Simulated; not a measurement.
# Telling isomers of C3H9LiSi apart by their spectra

These gas-phase data were calculated for one isomer of C3H9LiSi at B3LYP-D3(BJ)/def2-SVP (harmonic, unscaled wavenumbers; equilibrium rotational constants with average atomic masses):

| Property | Result |
| --- | --- |
| rotational constants | 5.461, 2.773, 2.052 GHz |
| all wavenumbers above 1500 cm⁻¹ | 3102, 3099, 3096, 3076, 3045, 3012, 3009, 3002, 2062 |

Candidates:

(1) `[Li][Si@H](C)CC`, a singlet
(2) `[Li][SiH2]CCC`, a singlet
(3) `[Li][SiH2]C(C)C`, a singlet

Problem. Assign the data to one candidate and say why.

Solution. Candidate (1). 1 mode lies between 2000 and 2380 cm⁻¹, one for each Si–H bond, while (2) has 2, (3) has 2.

The same quantities for all candidates:

|  | rotational constants (GHz) | wavenumbers above 1500 cm⁻¹ | E above the lowest, B3LYP-D3(BJ)/def2-SVP (kcal/mol) |
| --- | --- | --- | --- |
| (1) | 5.461, 2.773, 2.052 | 3102, 3099, 3096, 3076, 3045, 3012, 3009, 3002, 2062 | 0.0 |
| (2) | 13.87, 1.619, 1.515 | 3093, 3092, 3060, 3035, 3020, 3013, 2997, 2083, 2080 | 4.1 |
| (3) | 6.099, 2.755, 2.087 | 3104, 3077, 3068, 3063, 2998, 2993, 2992, 2089, 2077 | 4.8 |

Each candidate is one conformer. Programs: an electronic-structure code.

Timing: 6 timed runs behind this (inputs of 14 atoms) needed 67 s to 7.4 min of wall time each (median 4.2 min), on 2 threads of Intel Xeon at 2.5 GHz (Skylake/Cascade Lake). Launch command: `dft run input.yaml --threads 2 --pin off --max-ram 4350MiB --events-out events.jsonl --progress --plain --runs-dir runs`. The hosts were shared with other jobs. The program was a development build.
